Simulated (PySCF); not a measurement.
Predicted microwave data (PBE0/pcSseg-1 in PySCF (dipole) on a GFN2-xTB geometry, gas phase) for one isomer of C5H9NOSi:

```
Rotational constants : A = 3073, B = 938.3, C = 829.6 MHz
Dipole components    : |μa| = 1.67 D, |μb| = 1.71 D, |μc| = 3.07 D
Inertial defect      : -93.89 u·Å²
κ                    : -0.90
```

Question: Which candidate fits, each taken in the one conformer that was computed?
A. `[CH3:1][C:2](/[CH:3]=[N:4]/[SiH3:5])=[CH:6]\[CH:7]=[O:8]` with C1–C2–C3–N4 177°, C2–C6–C7–O8 2°
B. `[CH2:1]=[C:2]1[SiH2:3][C@@H:4]1[NH:5][C:6]([CH3:7])=[O:8]` with Si3–C4–N5–C6 128°, C4–N5–C6–C7 180°
C. `[CH:1]#[C:2][CH2:3][NH:4][C:5](=[O:6])[CH2:7][SiH3:8]` with C2–C3–N4–C5 -120°, C3–N4–C5–O6 -4°, N4–C5–C7–Si8 87°
D. `[H]/[N:8]=[CH:7]/[C@@H:6]1[Si@H:2]([CH3:1])[CH:3]=[CH:4][O:5]1` with O5–C6–C7–N8 161°
E. `[CH2:1]=[CH:2][N:3]1[SiH2:4][CH2:5][CH2:6][C:7]1=[O:8]` with C1–C2–N3–Si4 5°, C2–N3–Si4–C5 171°, N3–Si4–C5–C6 18°, Si4–C5–C6–C7 -23°, C5–C6–C7–O8 -162°
F. `[N:1]#[C:2][CH2:3][O:4][SiH:5]1[CH2:6][CH2:7][CH2:8]1` with C2–C3–O4–Si5 175°, C3–O4–Si5–C6 95°, O4–Si5–C6–C7 120°, Si5–C6–C7–C8 -15°, C6–C7–C8–Si5 15°, O4–Si5–C8–C7 -130°

Answer: B. It is C=C1[SiH2][C@@H]1NC(C)=O, a near-prolate asymmetric top, point group C1. The candidates at the same level (rigid rotor, commonest isotopes):

```csv
SMILES,A (MHz),B (MHz),C (MHz),μa (D),μb (D),μc (D),Δ (u·Å²),point group,rotor
N#CCO[SiH]1CCC1,5368,738.9,713.7,2.84,2.62,1.19,-70.01,C1,near-prolate asymmetric top
C#CCNC(=O)C[SiH3],4195,724.8,685.5,0.10,3.30,0.48,-80.56,C1,near-prolate asymmetric top
C=CN1[SiH2]CCC1=O,2423,1762,1052,1.25,3.41,0.16,-14.70,C1,asymmetric top
C=C1[SiH2][C@@H]1NC(C)=O,3073,938.3,829.6,1.67,1.71,3.07,-93.89,C1,near-prolate asymmetric top
CC(/C=N/[SiH3])=C\C=O,4896,684.6,607.2,2.33,0.81,0.06,-9.12,near Cs,near-prolate asymmetric top
[H]/N=C/[C@H]1OC=C[Si@H]1C,2262,1721,1104,0.53,0.64,1.62,-59.42,C1,asymmetric top
```

`CC(/C=N/[SiH3])=C\C=O` has A 59 % too high; `C=CN1[SiH2]CCC1=O` has B 88 % too high; `[H]/N=C/[C@H]1OC=C[Si@H]1C` has B 83 % too high; `C#CCNC(=O)C[SiH3]` has A 37 % too high; `N#CCO[SiH]1CCC1` has A 75 % too high. No structure here is proved a minimum.

Run times: 6 timed runs behind this (PBE0/pcSseg-1 NMR shielding; inputs of 17 atoms) took 50 to 74 s of wall time each (median 59 s), on one thread of AMD EPYC or Arm Neoverse N1 (where recorded). Some hosts were shared, so the times are rough.
